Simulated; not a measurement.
A set of 12 reactions (ligand exchange), with CCSD(T)/CBS values in kJ/mol:

```csv
reaction,ΔE
`N#C[SiH](Cl)[SiH2]F` + CH₃OH → `CO[SiH](Cl)C#N` + `F[SiH3]`,-126.1
`FBO[SiH3]` + `CNC` → `CN(C)BF` + `O[SiH3]`,1.9
`O[Si](O)(F)[SiH2]F` + NH₃ → `N[Si](O)(O)F` + `F[SiH3]`,-93.7
`C#C[SiH](F)CF` + NH₃ → `N[SiH](F)CF` + `C#C`,-32.1
`NB(F)F` + CH₃SH → `CSB(F)F` + NH₃,46.6
`CC(C)[NH][GaH][F]` + `C[SeH]` → `C[Se][GaH][F]` + `CC(C)N`,-56.5
`F[SiH](F)[GeH3]` + `OB(O)O` → `OB(O)[O][GeH3]` + `F[SiH2]F`,-23.9
`C[S][AlH2]` + `C=C(F)[SiH2]O` → `C=C(F)[SiH2][O][AlH2]` + CH₃SH,-71.2
`C=C[CH2][GaH2]` + PH₃ → `[PH2][GaH2]` + `C=CC`,-48.6
`[AlH2][NH][SiH2][SiH3]` + `N=C[SeH]` → `[AlH2]/[N]=C\[SeH]` + `N[SiH2][SiH3]`,12.6
`CC(N)N[SiH3]` + `N[SiH](N)N` → `N[SiH](N)N[SiH3]` + `CC(N)N`,-10.9
`[OH][W]([Cl])([Cl])([Cl])([Cl])[Cl]` + HCl → `[Cl][W]([Cl])([Cl])([Cl])([Cl])[Cl]` + H₂O,4.1
```

Gas-phase electronic energies from the program, PBE0-D4/def2-TZVP geometries. CCSD(T)/CBS is the MP2 limit (def2-TZVPP, def2-QZVPP) plus CCSD(T) − MP2 in def2-TZVPP, frozen cores. This one scheme is used for every species. DFT in def2-TZVPP. def2 core potentials past Kr. For Ga, Ge, Se, W outer-core shells are correlated without core-valence functions, which leaves a few kJ/mol of doubt a bond. Scalar relativity is left out up to krypton. Each species was taken in one conformer, which may not be the lowest. Close contacts that the SMILES don't draw, and that count in the energies: Al···F 2.08 Å in `C=C(F)[SiH2][O][AlH2]`.

**Question.** Give the mean, mean absolute and largest difference (level minus CCSD(T)/CBS, kJ/mol) for: PBE-D4, r2SCAN-D4, PBE0-D4, ωB97X-V, ωB97M-V, B2PLYP, PBE, MP2/def2-TZVPP, SCS-MP2/def2-TZVPP, CCSD(T)/def2-TZVPP, MP2/def2-QZVPP, SCS-MP2/def2-QZVPP, HF/CBS(def2), MP2/CBS(def2). (Best estimate.)

**Answer.** The calculation gave: 
```csv
level,mean,mean absolute,largest
PBE-D4,5.0,11.2,26.1
r2SCAN-D4,0.4,3.5,-8.8
PBE0-D4,3.3,7.5,18.7
ωB97X-V,1.3,3.6,17.2
ωB97M-V,-0.3,3.0,10.9
B2PLYP,-1.4,3.4,-8.7
PBE,5.3,11.4,26.4
MP2/def2-TZVPP,-2.8,4.8,-11.2
SCS-MP2/def2-TZVPP,-2.6,4.5,-16.6
CCSD(T)/def2-TZVPP,0.1,2.3,6.8
MP2/def2-QZVPP,-3.0,4.7,-15.7
SCS-MP2/def2-QZVPP,-2.9,4.4,-13.9
HF/CBS(def2),-4.6,15.0,-32.6
MP2/CBS(def2),-2.9,4.8,-18.0
```

The largest T1 diagnostic in the set is 0.024, for `[Cl][W]([Cl])([Cl])([Cl])([Cl])[Cl]` (customary mark 0.02).

CCSD(T)/CBS is a level of theory with its own doubt, and the functionals carry their triple-zeta basis error, so these figures describe this set and don't rank the functionals.

Wall-clock times of runs on species here (2 to 15 atoms): PBE0-D4/def2-TZVPP single point (44 runs), 0.2 to 15 s each on 2 to 4 threads, plus one NVIDIA H100 GPU for 3 of the runs; B97M-V/def2-TZVPP single point (37 runs), 0.55 to 16 s each on 2 to 4 threads, plus one NVIDIA H100 GPU for 2 of the runs; MP2/def2-QZVPP single point (33 runs), 4.3 to 47 s each on 2 to 4 threads, plus one NVIDIA H100 GPU for 3 of the runs; PBE0-D4/def2-TZVP vibrational analysis (36 runs), 0.8 s to 4.1 min each on 2 to 4 threads, plus one NVIDIA H100 GPU for 3 of the runs. They ran on various AMD EPYC, Arm Neoverse and Intel Xeon processors (where recorded). Some hosts and some GPUs were shared, and the program was a development build.
